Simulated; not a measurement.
Reactions of `C[BH][GaH2]`.

Program: an electronic-structure code. Geometries: PBE0-D4/def2-TZVP. ΔE: electronic, gas phase. CCSD(T)/CBS adds triple-zeta CCSD(T) − MP2 to the extrapolated MP2 energy (def2 sets, frozen cores). This one scheme is used for every species. Elements past krypton have def2 core potentials. For Ga, Te outer-core shells are correlated without core-valence functions, which leaves a few kJ/mol of doubt a bond. Scalar relativity is left out up to krypton. Each species was taken in one conformer, which may not be the lowest.

**Question.** Order these by ΔE at CCSD(T)/CBS, lowest first. (Estimate.)
A. `C[BH][GaH2]` + `BC(F)[SiH2]F` → `B[CH]([GaH2])[SiH2]F` + `CBF`
B. `C[BH][GaH2]` + `C[SiH](O)BO` → `C[SiH](O)[GaH2]` + `CBBO`
C. `C[BH][GaH2]` + `OC(F)[SiH3]` → `CBC(O)F` + `[SiH3][GaH2]`
D. `C[BH][GaH2]` + `N[SiH](O)F` → `CBO[SiH](N)F` + `[GaH3]`
E. `C[BH][GaH2]` + `[OH][Ga]1[CH2][S]1` → `O[BH][GaH2]` + `[CH3][Ga]1[CH2][S]1`
F. `C[BH][GaH2]` + `[NH2][Al]([F])[F]` → `[BH2][GaH2]` + `C[NH][Al]([F])[F]`
G. `C[BH][GaH2]` + `O=CO` → `CBOC=O` + `[GaH3]`
H. `C[BH][GaH2]` + `Cl[Si](Cl)(Cl)[TeH]` → `C[B]([GaH2])[TeH]` + trichlorosilane

**Answer.** A (-327.9 kJ/mol), D (-150.1 kJ/mol), G (-124.0 kJ/mol), E (-98.1 kJ/mol), C (-48.8 kJ/mol), H (-34.5 kJ/mol), B (-16.6 kJ/mol), F (+92.0 kJ/mol).

Largest T1 diagnostic: 0.016, for `O=CO`.

Wall-clock times of runs on species here: PBE0-D4/def2-TZVP vibrational analysis (21 runs), 14 s to 4.6 min each. They ran on 2 to 4 threads of various AMD EPYC, Arm Neoverse and Intel Xeon processors (where recorded). Some shared hosts; development build.
